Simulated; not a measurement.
The cluster BAs2. The state is a doublet with charge 0. Geometry relaxed at PBE-D4/def2-TZVP.

Cartesian coordinates in Å:
```
B 0.131 0.254 -0.700
As -1.457 -0.396 -0.008
As 1.326 0.142 0.709
```

The relaxation made no stability test and no search for a lower SCF solution. The structure comes from a short search, and lower isomers may exist.

Problem. Estimate the harmonic wavenumbers at UKS PBE-D4/def2-TZVP (unscaled). Is this a minimum?

Solution. 113, 713, 869 cm⁻¹. Yes, no mode is imaginary beyond noise. Zero-point energy 10.1 kJ/mol. Hardware: 4 threads of Arm Neoverse V1 on a shared host. Wall time 9 s.
